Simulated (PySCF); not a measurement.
**NMR data sheet: vinyl butyrate**

```yaml
Formula: C6H10O2
SMILES: C=COC(=O)CCC
Point_group_of_the_computed_structure: Cs
Degrees_of_unsaturation: 2
Carbon_signals: 6
Proton_signals: 6
```

Atoms are numbered as in `[CH2:1]=[CH:2][O:3][C:4](=[O:5])[CH2:6][CH2:7][CH3:8]` (H(Xn): hydrogen on atom n). Ha(C1) is cis to O3; Hb(C1) is trans to O3.

- GIAO PBE0/pcSseg-1 shieldings
- geometry from GFN2-xTB
- run in PySCF
- rapidly exchanging positions averaged, non-relativistic Hamiltonian, isolated molecule, one computed conformer

Scale: ¹H (σ = 31.72 ppm) and ¹³C (σ = 186.93 ppm) vs TMS; ¹⁷O (σ = 336.08 ppm) vs H2O (reference shieldings calculated alike).

| carbon | δC, type | δH (multiplicity) | HMBC from (2–3 bonds) | span of the C tensor (ppm) |
| --- | --- | --- | --- | --- |
| C1 | 100.8, CH2 | Hb(C1) 4.82 (m); Ha(C1) 5.08 (m) | H(C2) | 184 |
| C2 | 149.2, CH | 7.97 (m) | Ha(C1), Hb(C1) | 202 |
| C4 | 176.2, C | – | H(C2), H(C6), H(C7) | 162 |
| C6 | 39.8, CH2 | 2.31 (t) | H(C7), H(C8) | 58 |
| C7 | 21.7, CH2 | 1.66 (m) | H(C6), H(C8) | 16 |
| C8 | 15.6, CH3 | 1.02 (t) | H(C6), H(C7) | 25 |

Other nuclei:
```tsv
atoms	nucleus	environment	δ (ppm)	σ (ppm)
O5	¹⁷O	ester carbonyl oxygen	433.2	-97.1
O3	¹⁷O	ester alkoxy oxygen	259.8	76.3
```

1. Carbon types of the structure: 1 × C, 1 × CH, 3 × CH2, 1 × CH3, which accounts for all hydrogens.
2. δC 176.2: ester carbonyl carbon; it is a carbonyl in resonance with an O or N lone pair, the region of acids, esters and amides.
3. δC 149.2: alkene carbon bearing oxygen; an sp2 carbon further deshielded by the attached heteroatom.
4. δC 100.8: β carbon of an enol-ether or enamine type C=C; the O or N lone pair pushes π density onto this β carbon and shields it.
5. δC 15.6: methyl carbon; saturated and bonded to C and H only.
6. δH 1.02: hydrogen on a methyl carbon; far from electronegative atoms and π systems.

Shifts are as computed. Against solution values, carbons near 30 ppm lie about +3 ppm off and those near 130 ppm about +5 ppm (rms about the fit 2.1 ppm; single classes can miss by 10 ppm). Of 1328 compounds with measured shifts, 309 miss one by over three times the rms of a fit or turn the order of signals round; such compounds aren't used in these exercises. Signals without a measured value on file couldn't be tested in this way; 1H shifts scatter by 0.2 ppm about their fit, and single ones miss by 0.5 ppm. Unscaled 17O shifts of doubly bonded oxygen tend to come out too high, by tens of ppm or more. Experimental scales use liquid or dissolved standards, which lie at an offset from isolated H2O (liquid H2O: subtract about 36 ppm). Multiplicities follow the n + 1 count of equivalent neighbours, as no J values were calculated; m marks all less simple cases, F and P coupling included.

Cost: the PBE0/pcSseg-1 NMR shielding run behind this (18 atoms in its input) took 24 s of wall time on one thread of Arm Neoverse V1, with a peak memory of 0.82 GiB. The host was shared, so the time is rough.
